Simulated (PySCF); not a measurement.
CH12Si5, SMILES C1[SiH2][Si]([SiH2]1)([SiH3])[SiH3]. Heavy atoms are numbered as in [SiH3:1][Si:2]1([SiH3:3])[SiH2:4][CH2:5][SiH2:6]1. Hydrogens are named by the atom that carries them.

Geometry: B3LYP-D3(BJ)/def2-SVP. The structure was generated by enumeration, and PubChem lists no compound with its InChIKey, so it may never have been made.

These are PBE/def2-TZVP (PySCF) values and carry that method's errors.

ESP charges are fitted to the potential on shells at 1.4 to 2.0 van der Waals radii. Atomic charges (e), one atom of each kind:

```json
[
 {"atom": "Si1 (SiH3)", "meta-Löwdin": "0.20", "ESP fit": "-0.02", "IAO": "0.29", "Mulliken": "-0.02"},
 {"atom": "Si2", "meta-Löwdin": "-0.13", "ESP fit": "0.06", "IAO": "-0.16", "Mulliken": "0.03"},
 {"atom": "Si4 (SiH2)", "meta-Löwdin": "0.36", "ESP fit": "0.15", "IAO": "0.47", "Mulliken": "0.10"},
 {"atom": "C5 (CH2)", "meta-Löwdin": "-0.65", "ESP fit": "-0.42", "IAO": "-0.80", "Mulliken": "-0.38"},
 {"atom": "H on Si1", "meta-Löwdin": "-0.06", "ESP fit": "0.00", "IAO": "-0.09", "Mulliken": "-0.01"},
 {"atom": "H on Si4", "meta-Löwdin": "-0.07", "ESP fit": "-0.05", "IAO": "-0.09", "Mulliken": "-0.01"},
 {"atom": "H on C5", "meta-Löwdin": "0.14", "ESP fit": "0.16", "IAO": "0.17", "Mulliken": "0.13"}
]
```

Question: Give the Mayer and Wiberg (Löwdin basis) orders of the bonds. (The exact figures need the calculation; the answer reports its results.)

Answer: 
| bond | Mayer | Wiberg |
|---|---|---|
| Si1–Si2 | 0.94 | 1.15 |
| Si2–Si3 | 0.95 | 1.13 |
| Si2–Si4 | 0.92 | 1.01 |
| Si4–C5 | 0.96 | 1.16 |
| Si2–Si6 | 0.92 | 1.01 |
| C5–Si6 | 0.96 | 1.16 |
